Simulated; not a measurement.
The numbers below are computed, except where a source is named.
Species: Mc I. Configuration: [Rn] 5f14 6d10 7s2 7p3 (a chosen configuration; the ground configuration is not known). Level of theory: scalar-relativistic Kohn-Sham, MS2 meta-GGA, spin-polarised, spherical densities, finite nucleus; open shells are filled with parallel spins first (spin-orbit coupling, left out, can overturn this in heavy ions); meta-GGA in the generalised Kohn-Sham scheme; Fermi nuclear charge, rms radius 6.1 fm (estimated from 0.836 A^(1/3) + 0.57 fm) (a radial shooting solver on a logarithmic mesh with Libxc functionals).

Local quantities along the radius. ELF = 1/(1 + alpha^2) is the electron localisation function; alpha = (tau - tau_W)/tau_unif compares the Pauli kinetic energy density with that of the uniform gas (summed over spins). tau is taken from the large components.

r (bohr)     ELF    alpha
0.0007058  1.000  0.01288
0.0009719  1.000  0.01704
0.001338   0.999  0.02362
0.001858   0.999  0.03515
0.002559   0.997  0.05607
0.003524   0.990  0.09888
0.004853   0.963   0.1965
0.006683   0.841   0.4354
0.009203   0.525   0.9521
0.01267    0.333    1.416
0.01745    0.477    1.047
0.02423    0.725   0.6158
0.03337    0.717   0.6282
0.04595    0.418    1.180
0.06328    0.430    1.151
0.08714    0.691   0.6690
0.12       0.476    1.049
0.1653     0.432    1.146
0.2276     0.701   0.6527
0.3159     0.352    1.356
0.4351     0.537   0.9282
0.5992     0.595   0.8252
0.8251     0.433    1.145
1.136      0.559   0.8889
1.565      0.518   0.9648
2.155      0.463    1.077
2.968      0.578   0.8545
4.12       0.600   0.8169
5.673      0.299    1.531
7.813      0.031    5.621
10.76      0.000    44.96

On this mesh the ELF has minima near r = 0.013, 0.054, 0.14, 0.37, 0.83, 2.2 bohr, which separate the shells, and maxima near 0.028 (0.76), 0.087 (0.69), 0.23 (0.70), 0.51 (0.65), 1.3 (0.56), 3.5 (0.63).

Time and hardware: the calculation behind this took 0.43 s (wall time) on one thread (processor not recorded).
